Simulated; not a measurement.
In(F)(vinyl)(NH2) (C₂H₅FInN), SMILES C=[CH][In]([NH2])[F].

The structure is a stationary point at B3LYP-D3(BJ)/def2-SVP. The structure was generated by enumeration; whether it is a known compound was not checked. The def2 effective core potentials stand for the cores of In; spin–orbit coupling is left out. The values are those of a single conformer.

Two levels are set side by side: PBE/def2-SVPD and PBE0/def2-SVPD. Energy differences of separate SCF runs at the same geometry; the states with an electron removed or added have multiplicity 2 and 2. Differences are taken from unrounded values.

```tsv
quantity	PBE0	PBE	PBE minus PBE0
vertical ionisation energy (eV)	9.51	9.26	-0.25
vertical singlet–triplet gap (eV)	4.06	4.09	0.03
```
